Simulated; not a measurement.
Reactions of `CO[SiH](Cl)OC`.

Computed with an electronic-structure code on PBE0-D4/def2-TZVP structures; ΔE is electronic, products minus reactants. CCSD(T)/CBS adds triple-zeta CCSD(T) − MP2 to the extrapolated MP2 energy (def2 sets, frozen cores). This one scheme is used for every species. def2 core potentials past Kr. For Ga, In, Se outer-core shells are correlated without core-valence functions, which leaves a few kJ/mol of doubt a bond. Scalar relativity is left out up to krypton. Each species was taken in one conformer, which may not be the lowest.

Order these by ΔE at CCSD(T)/CBS, lowest first. (An estimate is asked.)
A. `CO[SiH](Cl)OC` + `[OH][InH][Cl]` → `[CH3][In]([OH])[Cl]` + `CO[SiH](O)Cl`
B. `CO[SiH](Cl)OC` + `N[SiH](O)Cl` → `CO[Si@H](Cl)[Si@H](O)Cl` + `CON`
C. `CO[SiH](Cl)OC` + `O[CH2][GaH2]` → `CO[CH2][GaH2]` + `CO[SiH](O)Cl`
D. `CO[SiH](Cl)OC` + `O[SiH](F)[SeH]` → `C[Se][SiH](O)F` + `CO[SiH](O)Cl`
E. `CO[SiH](Cl)OC` + NH₃ → `CO[SiH2]Cl` + `CON`
F. `CO[SiH](Cl)OC` + `CNCO` → `CN[SiH](Cl)OC` + `COCO`

A (-21.3 kcal/mol), D (-12.8 kcal/mol), C (-5.8 kcal/mol), F (+9.0 kcal/mol), E (+80.0 kcal/mol), B (+99.5 kcal/mol).

Largest T1 diagnostic: 0.015, for `[OH][InH][Cl]`.

Wall times of runs on species here: PBE0-D4/def2-TZVP vibrational analysis (10 runs), 7.5 s to 2.4 min each. They ran on 2 to 4 threads of various AMD EPYC, Arm Neoverse and Intel Xeon processors (where recorded). Some shared hosts; development build.
